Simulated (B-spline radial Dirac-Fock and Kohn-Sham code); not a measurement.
# Binding energies of Cf³⁴⁺

System: Cf³⁴⁺, [Kr] 4d10 4f14 5s2 5p2; nuclear rms radius 5.8435 fm (A = 251).

Input of the calculation (task.json; shells as n, l, electrons):

```json
{"items": [{
  "Z": 98,
  "q": 34,
  "cfg": [[1, 0, 2], [2, 0, 2], [2, 1, 6], [3, 0, 2], [3, 1, 6], [3, 2, 10], [4, 0, 2], [4, 1, 6], [4, 2, 10], [4, 3, 14], [5, 0, 2], [5, 1, 2]],
  "A": 251,
  "rrms": 5.8435,
  "do": ["binding"]
}]}
```

Command: `python xray_run.py task.json out`

Model: ΔSCF Dirac-Fock with Breit, self-energy and vacuum polarisation, finite nucleus, configuration average. Program: an atomic code on a B-spline grid. Electron correlation is not included. Energies are counted from the vacuum level.

All terms are in eV, carry their sign (relaxation lowers the binding energy) and add up to the binding energy; ⟨r⟩ is the mean radius of the orbital in the initial state.

```csv
subshell,−ε (Koopmans),relaxation,Gaunt,retardation,QED,binding energy,⟨r⟩ (bohr)
K (1s),137064.0,-92.76,-664.45,64.58,-321.69,136049.7,0.012
L1 (2s),27302.2,-49.03,-84.13,6.75,-55.59,27120.2,0.051
L2 (2p1/2),26400.5,-55.22,-140.61,12.62,-6.20,26211.1,0.041
L3 (2p3/2),21125.8,-47.94,-86.05,21.23,-7.69,21005.3,0.052
M1 (3s),7893.5,-22.20,-17.75,1.53,-13.09,7842.0,0.133
M2 (3p1/2),7482.3,-23.88,-29.08,2.15,-1.88,7429.6,0.125
M3 (3p3/2),6231.4,-20.14,-17.45,4.51,-2.15,6196.1,0.144
M4 (3d3/2),5596.7,-23.76,-13.34,1.41,0.84,5561.8,0.124
M5 (3d5/2),5354.0,-22.55,-9.61,1.53,0.25,5323.6,0.130
N1 (4s),2865.7,-5.42,-4.82,0.47,-3.63,2852.3,0.286
N2 (4p1/2),2674.1,-5.71,-7.67,0.59,-0.45,2660.9,0.284
N3 (4p3/2),2327.2,-4.24,-4.39,1.23,-0.55,2319.2,0.319
N4 (4d3/2),2026.6,-4.67,-2.90,0.31,0.24,2019.5,0.312
N5 (4d5/2),1963.1,-4.25,-1.96,0.35,0.09,1957.3,0.322
N6 (4f5/2),1570.8,-5.19,-0.74,0.02,0.24,1565.1,0.302
N7 (4f7/2),1553.3,-4.94,-0.29,0.03,0.18,1548.2,0.307
O1 (5s),1344.1,-0.60,-1.62,0.16,-1.16,1340.8,0.549
"O2,3 (5p)",1191.1,-0.47,-1.79,0.35,-0.16,1189.1,0.611
```

For the deepest level, K (1s), the Breit terms make up -0.441 % of the binding energy, QED -0.236 % and orbital relaxation -0.068 %.

Spin-orbit splittings: 2p 5205.8 eV, 3p 1233.5 eV, 3d 238.3 eV, 4p 341.6 eV, 4d 62.22 eV, 4f 16.86 eV.

Going to the tabulated ground configuration of the next ion removes an electron from O2,3 (5p), computed at 1189.1 eV. NIST lists 1250 ± 60 eV as the ionisation energy of this species (theoretical), +60.92 eV from the computed value. Where a p, d or f shell is open in either ion the computed value averages over both j values and all terms, while the table refers to the lowest levels; that difference holds spin-orbit splitting (largest in heavy or highly charged ions), term energies where several electrons share open shells, and correlation, and it can reach 10 % or more.
